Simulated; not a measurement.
The gadolinium ion Gd+, configuration [Xe] 4f(up 6.5, down 0.5) 5d(up 0.5, down 0.5) 6s(up 0.5, down 0.5) (fractional occupations, a model configuration). All-electron calculation, scalar-relativistic Kohn-Sham, PBE, spin-polarised, spherical densities, point nucleus. Program: a radial shooting solver on a logarithmic mesh with Libxc functionals.

Normalised radial functions P(r) = r R(r), r in bohr:

r         4f down    6s up
0.001065   0.0000   0.0156
0.001681   0.0000   0.0223
0.002673   0.0000   0.0312
0.004217   0.0000   0.0416
0.006654   0.0000   0.0513
0.01058    0.0000   0.0546
0.0167     0.0002   0.0414
0.02634    0.0010   0.0013
0.04156    0.0050  -0.0586
0.0661     0.0226  -0.0857
0.1043     0.0846  -0.0032
0.1645     0.2565   0.1206
0.2617     0.5961   0.0254
0.4129     0.9634  -0.1810
0.6514     1.0481   0.0194
1.028      0.7791   0.2966
1.635      0.4162  -0.0378
2.579      0.1605  -0.5390
4.069      0.0414  -0.5254
6.472      0.0051  -0.1749
10.21      0.0002  -0.0156

4f down: eigenvalue -12.160 eV, 0 radial nodes, <r> = 0.897 bohr, 90 % of the charge inside 1.56 bohr. 6s up: eigenvalue -9.386 eV, 5 radial nodes at r = 0.0266, 0.105, 0.275, 0.637, 1.59 bohr, <r> = 3.63 bohr, 90 % of the charge inside 5.27 bohr.

Cost: the run behind this took 0.33 s of wall time on one thread (processor not recorded).
